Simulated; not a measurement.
Species: C4H12Si, net charge 0, singlet state. 
Structure (B3LYP-D3(BJ)/def2-TZVP minimum search):
SMILES: CC(C)(C)[SiH3]
```xyz
17

C      0.6025    -1.5649    -0.2662
C     -0.2157    -0.3044     0.0503
C     -1.4291    -0.2278    -0.8881
C     -0.6939    -0.3524     1.5090
Si     0.8713     1.2293    -0.2033
H      0.9559    -1.5688    -1.2997
H      1.4732    -1.6565     0.3870
H     -0.0124    -2.4598    -0.1241
H     -1.1275    -0.1976    -1.9375
H     -2.0670    -1.1076    -0.7530
H     -2.0397     0.6556    -0.6883
H     -1.3235    -1.2337     1.6711
H      0.1438    -0.4131     2.2074
H     -1.2858     0.5277     1.7698
H      2.0529     1.1790     0.6940
H      1.3469     1.2987    -1.6079
H      0.1020     2.4630     0.0968
```

Total electronic energies in hartree. Valence correlation only, unless marked. Spin-orbit coupling is left out. Non-relativistic. Basis-set limits of correlation are two-point, X^-3; Hartree-Fock from the larger set.

```json
[
 {"level": "HF/aug-cc-pV(Q+d)Z", "program": "unnamed code", "energy (Eh)": "-447.47232"},
 {"level": "BLYP-D4/def2-TZVPD", "program": "unnamed code + dftd4", "energy (Eh)": "[?]"},
 {"level": "revPBE-D4/def2-TZVPD", "program": "unnamed code + dftd4", "energy (Eh)": "-449.13053"},
 {"level": "r2SCAN-D4/def2-TZVPD", "program": "unnamed code + dftd4", "energy (Eh)": "[?]"},
 {"level": "RPA@PBE/cc-pV(T+d)Z", "program": "unnamed code", "energy (Eh)": "[?]"},
 {"level": "RI-MP2/CBS(aug-cc-pV(T+d)Z,aug-cc-pV(Q+d)Z)", "program": "unnamed code", "energy (Eh)": "-448.4123"},
 {"level": "CCSD/aug-cc-pV(T+d)Z", "program": "unnamed code", "energy (Eh)": "-448.38813"},
 {"level": "CCSD(T)/cc-pVTZ", "program": "unnamed code", "energy (Eh)": "-448.40651"},
 {"level": "CCSD(T)/CBS(cc-pV(T+d)Z,cc-pV(Q+d)Z)", "program": "unnamed code", "energy (Eh)": "-448.5013"}
]
```

Some entries are withheld; supply them.


- BLYP-D4/def2-TZVPD, energy (Eh): -449.11766
- r2SCAN-D4/def2-TZVPD, energy (Eh): -449.07562
- RPA@PBE/cc-pV(T+d)Z, energy (Eh): -448.89083
